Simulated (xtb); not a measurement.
xtb input (GFN-FF):

```bash
xtb mol.xyz --gfnff --opt tight --chrg 0 --uhf 0
```
mol.xyz:
```
2

Zn    -0.00000000    -0.00000000    -0.72285354
S      0.00000000     0.00000000     1.35535039
```

End of the output:

```
         :::::::::::::::::::::::::::::::::::::::::::::::::::::
         ::                     SUMMARY                     ::
         :::::::::::::::::::::::::::::::::::::::::::::::::::::
         :: total energy              -0.061655465081 Eh    ::
         :: gradient norm              0.000000041907 Eh/a0 ::
         ::.................................................::
         :: bond energy               -0.059264769206 Eh    ::
         :: angle energy               0.000000000000 Eh    ::
         :: torsion energy             0.000000000000 Eh    ::
         :: repulsion energy           0.002044970918 Eh    ::
         :: electrostat energy        -0.003813127507 Eh    ::
         :: dispersion energy         -0.000622539286 Eh    ::
         :: HB energy                  0.000000000000 Eh    ::
         :: XB energy                  0.000000000000 Eh    ::
         :: bonded atm energy          0.000000000000 Eh    ::
         :: external energy            0.000000000000 Eh    ::
         :: add. restraining           0.000000000000 Eh    ::
         :: total charge               0.000000000000 e     ::
         :::::::::::::::::::::::::::::::::::::::::::::::::::::

           -------------------------------------------------
          |                Property Printout                |
           -------------------------------------------------

molecular dipole:
                 x           y           z       tot (Debye)
 q only:        0.000       0.000      -0.397       1.009
           -------------------------------------------------
          |                Geometry Summary                 |
           -------------------------------------------------

      molecular mass/u    :       97.4425699
   center of mass at/Å    :        0.0000000       0.0000000      -0.0615121
  moments of inertia/u·Å² :        0.0000000E+00   0.1050686E+03   0.1050686E+03
rotational constants/cm⁻¹ :             Infinity   0.1604440E+00   0.1604440E+00

 * 1 selected distances

     #   Z          #   Z                                           value/Å
     0   0          0   0                                         0.0000000 (max)

 * 0 distinct bonds (by element types)

   Z      Z             #   av. dist./Å        max./Å        min./Å

optimized geometry written to: xtbopt.xyz

           -------------------------------------------------
          | TOTAL ENERGY               -0.061655465081 Eh   |
          | GRADIENT NORM               0.000000041907 Eh/α |
           -------------------------------------------------
########################################################################
[WARNING] Runtime exception occurred
-1- gfnff_setup: Could not read topology file.
########################################################################

------------------------------------------------------------------------
------------------------------------------------------------------------
 total:
 SCF:
 ANC optimizer:
```
